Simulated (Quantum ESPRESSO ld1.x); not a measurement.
Cf LXVI, configuration [Ar] 3d10 4s2 4p3. Method: scalar-relativistic Kohn-Sham, revPBE, spin-unpolarised, spherical densities, point nucleus; computed with ld1.x of Quantum ESPRESSO 7.5.

Normalised radial functions P(r) = r R(r), r in bohr:

r              3p       4s       4p
0.001035   0.0291   0.4179   0.0178
0.001316   0.0424   0.4761   0.0259
0.00166    0.0610   0.5345   0.0372
0.00211    0.0886   0.5940   0.0540
0.002661   0.1267   0.6461   0.0772
0.003383   0.1825   0.6870   0.1112
0.004266   0.2582   0.7044   0.1573
0.005424   0.3661   0.6864   0.2228
0.00684    0.5067   0.6192   0.3079
0.008695   0.6965   0.4816   0.4223
0.01097    0.9251   0.2709   0.5592
0.01394    1.2002  -0.0285   0.7218
0.01758    1.4768  -0.3756   0.8809
0.02235    1.7165  -0.7365   1.0091
0.02818    1.8128  -0.9897   1.0385
0.03583    1.6482  -1.0176   0.8916
0.04519    1.1210  -0.7029   0.5122
0.05744    0.1567  -0.0086  -0.1270
0.07244   -1.0541   0.8317  -0.8492
0.09209   -2.2517   1.4404  -1.3864
0.1161    -2.9239   1.2968  -1.3181
0.1476    -2.8223   0.2157  -0.4304
0.1862    -2.0669  -1.2629   0.9306
0.2367    -1.0925  -2.2809   2.0628
0.2985    -0.4116  -2.1755   2.2133
0.3795    -0.0948  -1.2814   1.4747
0.4786    -0.0132  -0.4750   0.6265
0.6084    -0.0008  -0.0953   0.1486
0.7672    0.0000  -0.0102   0.0193

3p: eigenvalue -9218.8 eV, 1 radial node at r = 0.0593 bohr, <r> = 0.137 bohr, 90 % of the charge inside 0.204 bohr. 4s: eigenvalue -5170.1 eV, 3 radial nodes at r = 0.0137, 0.0576, 0.153 bohr, <r> = 0.262 bohr, 90 % of the charge inside 0.370 bohr. 4p: eigenvalue -4656.9 eV, 2 radial nodes at r = 0.0551, 0.160 bohr, <r> = 0.276 bohr, 90 % of the charge inside 0.393 bohr.

The run behind this took 0.94 s (wall time) on one thread of Intel Xeon at 2.6 GHz. The host was shared with other jobs, which can slow a run.
